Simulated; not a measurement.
Problem. All-electron calculation, scalar-relativistic Kohn-Sham, exchange-only LDA, spin-unpolarised, spherical densities, finite nucleus; Fermi nuclear charge, rms radius of each element as measured or else 0.836 A^(1/3) + 0.57 fm. Program: a radial shooting solver on a logarithmic mesh with Libxc functionals. Response by self-consistent Sternheimer equations with the Hartree and adiabatic exchange-only LDA kernel, the relativistic mass of each level held fixed and spin-orbit coupling left out. For heavy and open-shell atoms this level of theory can miss by tens of per cent. Estimate the static dipole polarisabilities of At6+ ([Xe] 4f14 5d10 6s1) and At5+ ([Hg]) and the C6 coefficients of the three pairs.

Solution. alpha = 3.797 and 5.682 bohr^3; C6 = 16.08 (At6+-At6+), 21.26 (At6+-At5+), 28.44 (At5+-At5+) hartree bohr^6.

Time and hardware: of two timed runs behind this, the shorter took 1.5 s of wall time and the longer 1.6 s, on one thread (processor not recorded).
